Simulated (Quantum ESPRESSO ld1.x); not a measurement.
Values are calculated unless marked as measured or tabulated.
The actinium ion Ac+, 88 electrons, occupied as [Rn] 7s2. Level of theory: Dirac Kohn-Sham, LDA (Slater exchange, VWN5 correlation), spin-unpolarised, spherical densities, point nucleus (ld1.x of Quantum ESPRESSO 7.5).

Unscreened Slater integrals over Kohn-Sham orbitals (cm^-1). Large and small components are both included.

integral          value
F0(7s1/2,7s1/2)   50479
F0(7s1/2,6p3/2)   60867
G1(7s1/2,6p3/2)  7503.0
F0(7s1/2,6p1/2)   61874
G1(7s1/2,6p1/2)  4768.7
F0(7s1/2,6s1/2)   62728
G0(7s1/2,6s1/2)  2825.2
F0(7s1/2,5d5/2)   65371
G2(7s1/2,5d5/2)  2625.3
F0(6p3/2,6p3/2)   97452
F2(6p3/2,6p3/2)   53220
F0(6p3/2,6p1/2)  102970
G2(6p3/2,6p1/2)   53575
F0(6p3/2,6s1/2)  107590
G1(6p3/2,6s1/2)   64017
F0(6p3/2,5d5/2)  119310
F2(6p3/2,5d5/2)   39035
G1(6p3/2,5d5/2)   11740
G3(6p3/2,5d5/2)   11149
F0(6p1/2,6p1/2)  109990
F0(6p1/2,6s1/2)  116060
G1(6p1/2,6s1/2)   79281
F0(6p1/2,5d5/2)  132180
G3(6p1/2,5d5/2)   17217
F0(6s1/2,6s1/2)  123590
F0(6s1/2,5d5/2)  145020
G2(6s1/2,5d5/2)   27476
F0(5d5/2,5d5/2)  202450
F2(5d5/2,5d5/2)  107200
F4(5d5/2,5d5/2)   72755

The calculation behind this took 0.92 s on one thread (processor not recorded).
